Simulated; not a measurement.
One group Y is varied and pulled off as a radical: adamantane-like cage (HGe)3(YGe)O6. Gas-phase values, no solvent. Each species was relaxed from one start; no search for lower structures was made at this level. Strings in code marks are SMILES.

Method: PBE-D3(BJ)/def2-SVP // PBE0-D3(BJ)/def2-SVP run with an electronic-structure code. All candidates: neutral, multiplicity 1.

```
Item              Value
-------------  --------
HOMO–LUMO gap   4.68 eV
LUMO           -1.35 eV
HOMO           -6.03 eV
```

**Question.** Identify which member has these values.
(A) adamantane-like cage (HGe)3(ethylGe)O6
(B) adamantane-like cage (HGe)3(isopropylGe)O6
(C) adamantane-like cage (HGe)3(cyclopentylGe)O6
(D) adamantane-like cage (HGe)3(benzylGe)O6

**Answer.** D, adamantane-like cage (HGe)3(benzylGe)O6. The others give adamantane-like cage (HGe)3(isopropylGe)O6: 5.90 eV, -0.96 eV, -6.86 eV; adamantane-like cage (HGe)3(cyclopentylGe)O6: 5.91 eV, -0.93 eV, -6.84 eV; adamantane-like cage (HGe)3(ethylGe)O6: 5.92 eV, -0.96 eV, -6.87 eV
